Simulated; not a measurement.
Neutral radium inside a hard spherical wall (all orbitals vanish at R), configuration held at [Rn] 7s2 and not refilled when levels cross. Calculated with a radial shooting solver on a logarithmic mesh with Libxc functionals: scalar-relativistic Kohn-Sham, LDA (Slater exchange, Perdew-Wang correlation), spin-polarised, spherical densities, finite nucleus; Fermi nuclear charge, rms radius 5.7211 fm. Eigenvalues in eV for spin up, with the zero of energy where the potential of the charges vanishes at infinity; a dash marks a level that is unbound or too diffuse for the functional's potential to be trusted. A positive occupied level is held by the wall or, in an anion where self-interaction has pushed it up, behind a barrier. The pressure on the wall is -dE/dV.

R (bohr)  E (hartree)  kinetic (hartree)    e(5d)    e(6s)    e(6p)   e(7s)  e(6d, empty)  e(7p, empty)  pressure (GPa)
free      -24950.2139          28804.452  -69.276  -35.144  -16.713  -3.419        -1.437        -1.060               0
20        -24950.2139          28804.452  -69.276  -35.144  -16.713  -3.419        -1.437        -1.058        < 0.0001
12        -24950.2130          28804.461  -69.209  -35.078  -16.649  -3.367        -1.371        -0.869          0.0129
7         -24950.1403          28804.864  -67.582  -33.523  -15.185  -1.532         0.280         2.686            3.09
6         -24950.0327          28805.351  -66.326  -32.375  -14.131   0.484         1.737         6.104            10.9
5         -24949.7300          28806.670  -63.809  -30.198  -12.118   5.302         4.815        13.606            47.5
4         -24948.6885          28811.038  -57.733  -25.252   -7.129  18.881        12.667        32.533             281
3.5       -24947.2539          28816.682  -51.705  -20.311   -1.533  34.678        21.397        52.841             788
3         -24944.0328          28828.521  -41.977  -11.495    9.350  65.090        38.030        89.943            2500
2.5       -24936.0219          28856.297  -25.430    7.054   33.329  128.10        72.948        163.55            9470
1.5       -24826.1181          29195.640   98.377   231.77   305.32  690.04        399.84        777.99          346000

Timing: 11 timed runs behind this took 0.21 to 0.25 s of wall time each (median 0.22 s), on one thread (processor not recorded).
